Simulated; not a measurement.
Isoelectronic series with 14 electrons, each ion in its NIST ground configuration. Calculated with a radial shooting solver on a logarithmic mesh with Libxc functionals: non-relativistic Kohn-Sham, PBE, spin-polarised, spherical densities, point nucleus; open shells are filled with parallel spins first (spin-orbit coupling, left out, can overturn this in heavy ions). Total energies (hartree) and orbital eigenvalues (hartree) (* marks an orbital that is empty in some or all of the ions):

ion,configuration,E (hartree),3d down*,3d up*,3p down*,3p up,3s down,3s up
Cf84+,[Ne] 3s2 3p2,-20122.0793,-413.3435,-414.3788,-423.7243,-425.0345,-430.8005,-432.0862
Fm86+,[Ne] 3s2 3p2,-20976.5432,-432.7613,-433.8191,-443.3759,-444.7153,-450.6141,-451.9281
No88+,[Ne] 3s2 3p2,-21848.7849,-452.6236,-453.7038,-463.4720,-464.8406,-470.8722,-472.2145
Sg92+,[Ne] 3s2 3p2,-23646.6020,-493.6817,-494.8069,-504.9976,-506.4247,-512.7218,-514.1206
Hs94+,[Ne] 3s2 3p2,-24572.1774,-514.8775,-516.0251,-526.4271,-527.8834,-534.3134,-535.7404
Ds96+,[Ne] 3s2 3p2,-25515.5306,-536.5178,-537.6879,-548.3010,-549.7866,-556.3493,-557.8047

Estimate the row of Rf90+ ([Ne] 3s2 3p2).

Answer. E (hartree) -22738.8045; 3d down* -472.9304; 3d up* -474.0331; 3p down* -484.0125; 3p up -485.4104; 3s down -491.5748; 3s up -492.9453.

Cost: 7 timed runs behind this took 0.13 s of wall time each, on one thread (processor not recorded).
